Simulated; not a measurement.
`C[CH2][AlH][CH3]` + `C[SiH](S)CCl` → `[CH3][AlH][SiH](C)S` + `CCCCl`  (formal exchange of groups at the Al–C bond)

Computed with an electronic-structure code on PBE0-D4/def2-TZVP structures; ΔE is electronic, products minus reactants. CCSD(T)/CBS adds triple-zeta CCSD(T) − MP2 to the extrapolated MP2 energy (def2 sets, frozen cores). One conformer a species, not always the lowest.

| species | CCSD(T)/CBS(def2) energy (Eh) |
| --- | --- |
| `C[CH2][AlH][CH3]` | -361.58986 |
| `C[SiH](S)CCl` | -1227.00175 |
| `[CH3][AlH][SiH](C)S` | -1010.42810 |
| `CCCCl` | -578.15785 |

(1) Work out ΔE.

Largest T1 diagnostic among the species: 0.011.

Results:

(1) ΔE = (-1010.42810) + (-578.15785) − (-361.58986) − (-1227.00175) = 0.00566 Eh = +14.9 kJ/mol.

The D4 term adds +3.4 kJ/mol with B3LYP and +1.8 kJ/mol with PBE0; it sums over pairs of atoms, weighted by their polarisabilities, and B3LYP, whose exchange is more repulsive, gets the larger term. In def2-TZVPP, CCSD(T) changes the Hartree–Fock value by +3.9 kJ/mol (the triples alone add +0.3 kJ/mol) and MP2 changes it by +11.9 kJ/mol.

B3LYP here is the variant with VWN-RPA as its local correlation; programs differ in this.

Wall times of runs on species here (11 to 14 atoms): PBE0-D4/def2-TZVPP single point (4 runs), 2 to 4.2 s each; CCSD(T)/def2-TZVPP single point (4 runs), 52 s to 13 min each. They ran on 2 to 4 threads of various Arm Neoverse and Intel Xeon processors. The hosts were shared, so the times are rough. The program was a development build.
